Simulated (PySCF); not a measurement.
# Radial density of Db⁵⁹⁺ (dubnium, charge +59)

r2SCAN, [Kr] 4d10, closed-shell 1S. Computed with PySCF 2.14 in an even-tempered Gaussian basis (18 s from 9.2 bohr⁻², ratio 2.5; 14 p from 12 bohr⁻², ratio 2.5; 8 d from 12 bohr⁻², ratio 2.5; 4 f from 57 bohr⁻², ratio 2.7; 3 g from 86 bohr⁻², ratio 2.7), with the spin-free X2C one-electron Hamiltonian (Gaussian nucleus).

```tsv
r (bohr)	4πr²ρ (e/bohr)
0.0112	141.3
0.0189	154.9
0.0317	215.1
0.0534	174.7
0.0898	201.1
0.151	107.4
0.254	100.6
0.427	13.89
0.719	0.04383
```

Densities and radii are taken from the X2C orbitals without a picture-change correction, which distorts them close to the nucleus.

Spin-orbit coupling, which splits the p, d and f shells strongly at this Z, is absent.
